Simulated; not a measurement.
Complexes of W with 0 d electrons: PBE-D4/def2-TZVPD single points on relaxed structures, gas phase. Core potentials for W, no spin–orbit coupling. A negative affinity means that the extra electron isn't bound at that geometry and level; within about 0.2 eV of zero the sign isn't settled. Names give formal oxidation states. A dash marks a value that wasn't run or was left out as unsound. The structures are stationary points that may keep the symmetry of their start. Remarks come from the PBE and PBE0 runs and from stability tests at other levels; not every state was tested. A HOMO above zero means that the electron is unbound at that level and held by the basis, or that self-interaction error raises the level; the energy of removing that electron tells which. HOMO above LUMO (over both spins in singlets and doublets, within one spin in higher multiplets; at PBE or PBE0), or a gap under 0.15 eV within one spin, warns that the state may not be the lowest or that an electron is smeared out.

| species | atoms | state | geometry | HOMO (eV) | LUMO (eV) | gap (eV) | vertical EA (eV) | point group (within 0.1 Å) | remarks |
| --- | --- | --- | --- | --- | --- | --- | --- | --- | --- |
| W(NH)2F2 (WN2F2H2) | 7 | singlet | PBE-D4/def2-SVP | -6.95 | -2.60 | 4.35 | -0.17 | C2v | HOMO above zero (-1 doublet) |
| WS2(OH)2 (WS2O2H2) | 7 | singlet | r2SCAN-D4/def2-SVP | -6.17 | -3.42 | 2.75 | 0.88 | C2 | HOMO above zero (-1 doublet) |
| W(NH)2(OMe)2 (C2H8N2O2W) | 15 | singlet | PBE-D4/def2-SVP | -5.80 | -1.71 | 4.09 | -0.47 | – | HOMO above zero (-1 doublet) |
| W(CH)F3 (CHF3W) | 6 | singlet | r2SCAN-D4/def2-SVP | -6.56 | -2.95 | 3.61 | -0.08 | C3v | restricted SCF unstable in HF, HOMO above zero (-1 doublet), gap within one spin near zero at PBE or PBE0 (-1 doublet) |
| [WOS3]2- (WS3O²⁻) | 5 | singlet | PBE0-D4/def2-SVPD | 3.03 | – | – | – | C3v | HOMO above zero at PBE or PBE0 |

(1) Estimate the rows for W(NH)2Cl2 (WN2Cl2H2) (singlet, PBE-D4/def2-SVP geometry); W(NMe)Cl4 (CH3Cl4NW) (singlet, PBE-D4/def2-SVP geometry).

(1) 
| species | atoms | state | geometry | HOMO (eV) | LUMO (eV) | gap (eV) | vertical EA (eV) | point group (within 0.1 Å) | remarks |
| --- | --- | --- | --- | --- | --- | --- | --- | --- | --- |
| W(NH)2Cl2 (WN2Cl2H2) | 7 | singlet | PBE-D4/def2-SVP | -6.97 | -3.28 | 3.69 | 0.66 | C2v | HOMO above zero (-1 doublet) |
| W(NMe)Cl4 (CH3Cl4NW) | 10 | singlet | PBE-D4/def2-SVP | -7.14 | -4.94 | 2.20 | 2.50 | – | restricted SCF unstable in HF, HOMO above zero (-1 doublet) |

The gap (eV) runs from 2.20 (W(NMe)Cl4) to 4.35 (W(NH)2F2). The vertical EA (eV) runs from -0.47 (W(NH)2(OMe)2) to 2.50 (W(NMe)Cl4).

Wall time of the runs, where recorded: PBE0-D4/def2-TZVP single point (6 runs, 6 to 15 atoms), 0.9 to 14 s each; PBE0-D4/def2-TZVPD single point (5 atoms), 4.6 s; PBE-D4/def2-TZVPD single point (14 runs, 5 to 15 atoms), 1 to 17 s each; PBE0-D4/def2-SVPD relaxation (5 atoms), 9 s; PBE-D4/def2-SVP relaxation (4 runs, 7 to 15 atoms), 10 to 14 s each; r2SCAN-D4/def2-SVP relaxation (2 runs, 6 to 7 atoms), 7.5 to 95 s each. They ran on 4 threads of various Arm Neoverse and Intel Xeon processors. Launch command of the longest: `dft run in.yaml --threads 4 --pin off --events-out ev --progress --plain --max-ram 3916MiB`. This isn't a like-for-like benchmark. The hosts were shared, so the times are rough. The program was a development build.
